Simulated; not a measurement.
Reactions of C6H14O2Sn, SMILES `CC(C)[O][Sn][O]C(C)C`.

Isolated molecules relaxed with PBE0-D4/def2-TZVP; ΔE leaves out vibrations. CCSD(T)/CBS adds triple-zeta CCSD(T) − MP2 to the extrapolated MP2 energy (def2 sets, frozen cores). This one scheme is used for every species. Functionals use def2-TZVPP. B3LYP here is the variant with VWN-RPA as its local correlation; programs differ in this. def2 core potentials past Kr. For Ga, Sn outer-core shells are correlated without core-valence functions, which leaves a few kJ/mol of doubt a bond. Scalar relativity is left out up to krypton. Each species was taken in one conformer, which may not be the lowest.

```
                                                                                       reaction  CCSD(T)/CBS(def2) (kJ/mol)
                               `CC(C)[O][Sn][O]C(C)C` + CH₃NH₂ → `CNC(C)C` + `CC(C)[O][Sn][OH]`                           ?
`CC(C)[O][Sn][O]C(C)C` + `[NH2][Ga]([Cl])[Cl]` → `CC(C)[NH][Ga]([Cl])[Cl]` + `CC(C)[O][Sn][OH]`                           1
              `CC(C)[O][Sn][O]C(C)C` + `[OH][GaH][F]` → `CC(C)[O][GaH][F]` + `CC(C)[O][Sn][OH]`                           8
        `CC(C)[O][Sn][O]C(C)C` + `CC(C)[O][Zn][F]` → `CC(C)[O][Sn][F]` + `CC(C)[O][Zn][O]C(C)C`                          -3
                          `CC(C)[O][Sn][O]C(C)C` + `OB(F)F` → `CC(C)[O][Sn][F]` + `CC(C)OB(O)F`                         -28
```

Fill in the missing values. (An estimate is asked.)

The program gave: `CC(C)[O][Sn][O]C(C)C` + CH₃NH₂ → `CNC(C)C` + `CC(C)[O][Sn][OH]`: -3.0 kJ/mol.

Largest T1 diagnostic: 0.016, for `CC(C)[O][Sn][F]`.

Wall times of runs on species here (5 to 23 atoms): PBE0-D4/def2-TZVPP single point (13 runs), 0.75 to 13 s each on 2 to 4 threads, plus one NVIDIA H100 GPU for 8 of the runs; PBE0-D4/def2-TZVP vibrational analysis (6 runs), 20 s to 4.8 min each on 2 to 4 threads, plus one NVIDIA H100 GPU for one of the runs. They ran on various AMD EPYC, Arm Neoverse and Intel Xeon processors (where recorded). Some hosts and some GPUs were shared, so the times are rough. The program was a development build.
